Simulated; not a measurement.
Input:

Input:
```yaml
crystal:
  periodic: [false, false, false]
  atoms:
    - {symbol: Sc, position_ang: [0.19370234, -0.08781915, 0.21719699]}
    - {symbol: O, position_ang: [0.99094560, 0.34477745, -1.30275763]}
    - {symbol: O, position_ang: [-1.49941423, -0.11425217, 0.73261554]}
basis:
  gaussian:
    orbitals: def2-TZVPD
hamiltonian:
  xc: {name: LC-wPBE}
magnetization: {spin_polarized: true, initial_magnetization: 1}
output: {forces: true}
```

Problem. Predict the final energy.

Solution. -910.92837 Eh (LC-wPBE/def2-TZVPD). The basis has 128 functions.

The spin state was set by rule; other spins were not relaxed.
